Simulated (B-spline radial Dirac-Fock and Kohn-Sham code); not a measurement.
Ionisation of each subshell: Sg⁹⁰⁺

System: the Sg⁹⁰⁺ ion in the configuration [Ne] 3s2 3p4 (predicted ground configuration); nuclear rms radius 5.9666 fm (A = 269).

The run's input, task.json:

```json
{"items": [{
  "Z": 106,
  "q": 90,
  "cfg": [[1, 0, 2], [2, 0, 2], [2, 1, 6], [3, 0, 2], [3, 1, 4]],
  "A": 269,
  "rrms": 5.9666,
  "do": ["binding"]
}]}
```

Launch: `python xray_run.py task.json out`

Method: multi-electron Dirac-Fock with separately optimised hole states, Breit and Lamb-shift corrections added in first order. Computed with a radial B-spline solver. Correlation energy is missing from these numbers. Energies are counted from the vacuum level. Subshells whose hole state is unreliable or did not converge are left out.

All terms are in eV, carry their sign (relaxation lowers the binding energy) and add up to the binding energy; ⟨r⟩ is the mean radius of the orbital in the initial state.

| subshell | −ε (Koopmans) | relaxation | Breit | QED | binding energy | ⟨r⟩ (bohr) |
| --- | --- | --- | --- | --- | --- | --- |
| K | 175363.0 | -45.23 | -789.43 | -430.74 | 174097.6 | 0.011 |
| L1 | 41984.1 | -8.90 | -104.10 | -80.61 | 41790.5 | 0.044 |
| L2 | 41056.6 | -12.85 | -172.28 | -13.90 | 40857.5 | 0.035 |
| M1 | 16580.8 | -1.01 | -26.20 | -21.00 | ? | 0.111 |
| M2,3 | 14761.7 | -1.01 | -26.30 | -4.57 | 14729.8 | 0.121 |

Task: Which binding energy belongs in the row of M1?

Result: 16532.6 eV, the sum of the terms in that row (to rounding).

For the deepest level, K (1s), the Breit terms make up -0.453 % of the binding energy, QED -0.247 % and orbital relaxation -0.026 %.

Going to the tabulated ground configuration of the next ion removes an electron from M2,3 (3p), computed at 14729.8 eV. NIST lists 14000 ± 300 eV as the ionisation energy of this species (theoretical), -729.80 eV from the computed value. Where a p, d or f shell is open in either ion the computed value averages over both j values and all terms, while the table refers to the lowest levels; that difference holds spin-orbit splitting (largest in heavy or highly charged ions), term energies where several electrons share open shells, and correlation, and it can reach 10 % or more.
